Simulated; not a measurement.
Reactions of CH₈ClNSi₂ (`CN([SiH3])[SiH2]Cl`).

Gas-phase electronic energies from the program, PBE0-D4/def2-TZVP geometries. CCSD(T)/CBS is the MP2 limit (def2-TZVPP, def2-QZVPP) plus CCSD(T) − MP2 in def2-TZVPP, frozen cores. Functionals use def2-TZVPP. For Ge outer-core shells are correlated without core-valence functions, which leaves a few kJ/mol of doubt a bond. Scalar relativity is left out up to krypton. Each species was taken in one conformer, which may not be the lowest.

| reaction | CCSD(T)/CBS(def2) (kcal/mol) |
| --- | --- |
| `CN([SiH3])[SiH2]Cl` + `N=C1C[SiH2]1` → `[SiH3]/N=C1\C[SiH2]1` + `CN[SiH2]Cl` | 4.3 |
| `CN([SiH3])[SiH2]Cl` + `[OH][GeH]([F])[SH]` → `[OH][GeH]([F])[S][SiH3]` + `CN[SiH2]Cl` | ? |
| `CN([SiH3])[SiH2]Cl` + `S[Si](Cl)(Cl)Cl` → `Cl[SiH2]S[Si](Cl)(Cl)Cl` + `CN[SiH3]` | 2.3 |
| `CN([SiH3])[SiH2]Cl` + `[SiH3]N[SiH2]Cl` → `[SiH3]N([SiH2]Cl)[SiH2]Cl` + `CN[SiH3]` | 3.0 |
| `CN([SiH3])[SiH2]Cl` + `OC1(F)BN1` → `OC1(F)NB1[SiH3]` + `CN[SiH2]Cl` | 12.5 |
| `CN([SiH3])[SiH2]Cl` + `C=CN[SiH2]Cl` → `C=CN([SiH2]Cl)[SiH2]Cl` + `CN[SiH3]` | 3.9 |
| `CN([SiH3])[SiH2]Cl` + `O[SiH2]O` → `O[SiH2]O[SiH2]Cl` + `CN[SiH3]` | -10.8 |
| `CN([SiH3])[SiH2]Cl` + `[OH][Ge]([OH])([F])[Cl]` → `C[O][Ge]([OH])([F])[Cl]` + `[SiH3]N[SiH2]Cl` | ? |
| `CN([SiH3])[SiH2]Cl` + `C1=CN1` → `CN1C=C1` + `[SiH3]N[SiH2]Cl` | ? |
| `CN([SiH3])[SiH2]Cl` + `O[SiH2][SiH2]O` → `O[SiH2][SiH2]O[SiH3]` + `CN[SiH2]Cl` | -12.0 |

Question: Fill in the missing values. (Best estimate.)

Answer: Computed: `CN([SiH3])[SiH2]Cl` + `[OH][GeH]([F])[SH]` → `[OH][GeH]([F])[S][SiH3]` + `CN[SiH2]Cl`: -2.6 kcal/mol; `CN([SiH3])[SiH2]Cl` + `[OH][Ge]([OH])([F])[Cl]` → `C[O][Ge]([OH])([F])[Cl]` + `[SiH3]N[SiH2]Cl`: +3.7 kcal/mol; `CN([SiH3])[SiH2]Cl` + `C1=CN1` → `CN1C=C1` + `[SiH3]N[SiH2]Cl`: -4.8 kcal/mol.

Largest T1 diagnostic: 0.014, for `[SiH3]/N=C1\C[SiH2]1`.

Wall-clock times of runs on species here (6 to 14 atoms): PBE0-D4/def2-TZVPP single point (23 runs), 0.85 to 7.5 s each on 2 to 4 threads, plus one NVIDIA H100 GPU for 3 of the runs; PBE0-D4/def2-TZVP vibrational analysis (17 runs), 23 s to 4 min each on 2 to 4 threads, plus one NVIDIA H100 GPU for one of the runs. They ran on various AMD EPYC, Arm Neoverse and Intel Xeon processors (where recorded). Some hosts and some GPUs were shared with other jobs. The program was a development build.
